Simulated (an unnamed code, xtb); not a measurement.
One start, two levels: CH6F2Si2 (intended: SMILES F[SiH](F)C[SiH3]), all coordinates scaled by 1.20.

```xyz
11

F     -0.7690     0.9626    -2.5967
Si    -0.7934     1.5436    -0.6581
F     -2.6186     1.1771     0.1361
C      0.7718     0.4203     0.4893
Si     0.3635    -1.7814     0.3858
H     -0.4527     3.2720    -0.5631
H      0.7540     0.8132     1.7610
H      1.9692     0.6723    -0.0346
H      1.6036    -2.6483     1.2931
H     -1.2205    -2.1223     1.0849
H      0.3921    -2.3092    -1.2978
```
Charge 0, spin multiplicity 1.

With GFN2-xTB as run in xtb the first stationary point (minimum) lies 163.0 kcal/mol below the start; the intended bonds are there; point group Cs.

Question: What does PBE0/def2-TZVP, restricted (unnamed code) give from the same start?

Answer: The same connectivity: the first stationary point (minimum) lies 194.4 kcal/mol below the start; the intended bonds are there; point group Cs.
Bond lengths (Å): F1–Si2 1.590, Si2–F3 1.590, Si2–C4 1.839, Si2–H6 1.476, C4–Si5 1.882, C4–H7 1.096, C4–H8 1.096, Si5–H9 1.487, Si5–H10 1.485, Si5–H11 1.485; angles (°): F1–Si2–F3 107.0, F1–Si2–C4 109.8, F1–Si2–H6 107.5, F3–Si2–C4 109.8, F3–Si2–H6 107.5, C4–Si2–H6 114.9, Si2–C4–Si5 116.8, Si2–C4–H7 108.0, Si2–C4–H8 108.0, Si5–C4–H7 108.4, Si5–C4–H8 108.4, H7–C4–H8 106.8, C4–Si5–H9 109.5, C4–Si5–H10 110.2 (the first ones only).  Bonds are judged by distance (1.2 times the sum of covalent radii, 1.32 for bridging hydrogen, 1.5 where pieces are held stiffly; atoms across a flat four-ring of two O, N, S or halogen bridges, and doubly bridged s-block atoms, are not joined).
